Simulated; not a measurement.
Hf III, configuration [Kr] 4d10 4f14 5s2 5p4 5d2 6p2 (not the ground configuration). Calculated with a radial shooting solver on a logarithmic mesh with Libxc functionals: Dirac Kohn-Sham, exchange-only B88, spin-unpolarised, spherical densities, finite nucleus; open shells fill j = l - 1/2 first; Fermi nuclear charge, rms radius 5.347 fm.

Spin-orbit splittings of the eigenvalues, e(l+1/2) - e(l-1/2), with zeta = 2 splitting/(2l+1) and mean radii in bohr:

| shell | occ. | splitting (eV) | zeta (eV) | <r> j=l-1/2 | <r> j=l+1/2 |
|---|---|---|---|---|---|
| 2p | 6 | 1192 | 794.8 | 0.06611 | 0.07384 |
| 3p | 6 | 255.5 | 170.3 | 0.1981 | 0.2124 |
| 3d | 10 | 55.74 | 22.30 | 0.1863 | 0.1907 |
| 4p | 6 | 58.46 | 38.97 | 0.4747 | 0.5076 |
| 4d | 10 | 10.70 | 4.281 | 0.5287 | 0.5402 |
| 4f | 14 | 1.765 | 0.5044 | 0.6594 | 0.6704 |
| 5p | 4 | 8.386 | 5.591 | 1.231 | 1.327 |
| 5d | 2 | 0.8053 | 0.3221 | 1.829 | 1.874 |
| 6p | 2 | 1.169 | 0.7794 | 3.239 | 3.446 |

Time and hardware: the run behind this took 0.26 s of wall time on one thread (processor not recorded).
